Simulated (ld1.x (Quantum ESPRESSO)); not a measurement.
# francium (Fr), PAW: configuration errors across variants

Fr, PAW, made with ld1.x (Quantum ESPRESSO) 7.5 (PBE, scalar-relativistic). Core [Xe] 4f14 5d10, reference 6s2 6p6 6d0 7s0 7p0 (charge +1). Waves: 6s (bound): rcut 2.80, rcutus 3.15 bohr; 7s (bound, empty): rcut 2.80, rcutus 3.15 bohr; 6p (bound): rcut 3.75, rcutus 4.20 bohr; 7p (bound, empty): rcut 3.75, rcutus 4.20 bohr; 6d (bound, empty): rcut 4.10, rcutus 4.35 bohr; 6d channel at 0.3 Ry: rcut 4.10, rcutus 4.35 bohr. Local part: all-electron potential smoothed inside 3.90 bohr (lloc = -1). Core correction: Bessel-smoothed model core inside 1.85 bohr. Augmentation charge: PSQ, inside the norm-conserving radii.

All-electron excitation energies from the reference (eV): (1) 6s2 6p6 6d0 7s1 7p0 -4.036; (2) 6s2 6p6 6d0 7s0.5 7p0 -2.502; (3) 6s2 6p6 6d0 7s0 7p1 -2.429.

The overlap operator is not positive definite (basis up to 400 Ry) in “base”, “waves 6d (bound): rcut 4.10, rcutus 5.22 bohr; 6d channel at 0.3 Ry: rcut 4.10, rcutus 5.22 bohr”, “local potential all-electron potential smoothed inside 3.15 bohr (lloc = -1)”. Such files are unfit for use, however small their errors in these radial tests.

4 further variants failed, have other tests or too few solved ones, and are left out.

Errors AE − PS in meV (a dash: test not solved or not reliable):

| change | (1) | (2) | (3) | bound ghosts |
| --- | --- | --- | --- | --- |
| base | +0.2 | +0.2 | +0.2 | not determined (overlap not positive) |
| waves 6d (bound): rcut 4.10, rcutus 5.22 bohr; 6d channel at 0.3 Ry: rcut 4.10, rcutus 5.22 bohr | +0.2 | +0.2 | +0.2 | not determined (overlap not positive) |
| local potential all-electron potential smoothed inside 3.15 bohr (lloc = -1) | – | – | – | not determined (overlap not positive) |

Give the same row for: waves 6s (bound): rcut 2.80, rcutus 3.86 bohr; 7s (bound): rcut 2.80, rcutus 3.86 bohr.

–, –, –; bound ghosts: not determined (overlap not positive). Its overlap operator is not positive definite in a basis up to 400 Ry (lowest eigenvalue p -0.01), so the file is unfit for use: the generalised eigenproblem breaks down once the basis is large enough, and its test numbers describe a broken file.

Cost: 4 timed runs behind this took 1 to 2.3 s of wall time each, on one thread (processor not recorded).
